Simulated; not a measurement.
`[CH3][Zn][Br]` + HCl → `[Cl][Zn][Br]` + CH₄ at 500 K and 1 bar (ligand exchange at a Zn–C bond).

Program: an electronic-structure code. Geometries: PBE0-D4/def2-TZVP. ΔE: electronic, gas phase. CBS: MP2 limit from def2 TZ/QZ plus the TZ coupled-cluster correction, frozen cores. This one scheme is used for every species. For Br outer-core shells are correlated without core-valence functions, which leaves a few kJ/mol of doubt a bond. Scalar relativity is left out up to krypton.

| species | CCSD(T)/CBS energy (Eh) | H − E (kJ/mol) | S (J/(mol·K)) |
| --- | --- | --- | --- |
| `[CH3][Zn][Br]` | -4391.61974 | 127.0 | 342.5 |
| HCl | -460.38127 | 32.5 | 201.9 |
| `[Cl][Zn][Br]` | -4811.59312 | 32.1 | 324.9 |
| CH₄ | -40.46206 | 135.6 | 206.8 |

H − E and S are ideal-gas, rigid-rotor, harmonic terms from PBE0-D4/def2-TZVP. 1 Eh = 2625.50 kJ/mol, R = 8.31446 J/(mol·K).

Task: By hand: ΔE, ΔH, ΔS and ΔG.

Result: ΔE = (-4811.59312) + (-40.46206) − (-4391.61974) − (-460.38127) = -0.05417 Eh = -142.2 kJ/mol. Δ(H − E) = 32.1 + 135.6 − 127.0 − 32.5 = 8.2, so ΔH = -134.0 kJ/mol. ΔS = 324.9 + 206.8 − 342.5 − 201.9 = -12.7 J/(mol·K). ΔG = -134.0 − 500 × (-12.7)/1000 = -127.7 kJ/mol.

Task: By hand: the equilibrium constant, and the temperature at which ΔG would vanish if ΔH and ΔS stayed fixed.

Result: log₁₀ K = −ΔG/(RT ln 10) = 13.3. ΔG = 0 at ΔH/ΔS = 10551 K, far beyond where these terms or the molecules hold.

The number of gas molecules stays the same, so ΔS is small and ΔH decides. A doubt of 5 kJ/mol in ΔE shifts log₁₀ K by 0.5 here. These are equilibria of isolated gas molecules and say nothing of rates. Largest T1 diagnostic: 0.011 (customary marks: 0.02 for closed shells, 0.045 for open ones).

Wall times of runs on species here (2 to 6 atoms): PBE0-D4/def2-TZVP relaxation (4 runs), 0.65 to 9 s each; PBE0-D4/def2-TZVP vibrational analysis (4 runs), 1.5 to 59 s each. They ran on 2 to 4 threads of Arm Neoverse V1 or Arm Neoverse V2 (where recorded). Some hosts were shared with other jobs. The program was a development build.
